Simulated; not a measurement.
Harmonic frequencies (cm⁻¹) at PBE0-D4/def2-TZVP from the program: 62, 107, 222, 375, 506, 595, 704, 834, 943, 954, 1022, 1082, 1164, 1221, 1326, 1432, 1465, 1712, 2152, 3095, 3148, 3154, 3167, 3244.

Each molecule was computed in one conformer, which needn't be the lowest.

Problem. Which molecule is it?
A. `C=C[Te]C=C`
B. `C=CC[TeH]`
C. `[GeH3][Te][GeH3]`
D. `OB(O)[Te][SiH3]`

Solution. B.

Wall times of runs on species here: PBE0-D4/def2-TZVP vibrational analysis (4 runs), 89 s to 3.2 min each. They ran on 4 threads of AMD EPYC 7B13 or Arm Neoverse V1 (where recorded). Some shared hosts; development build.
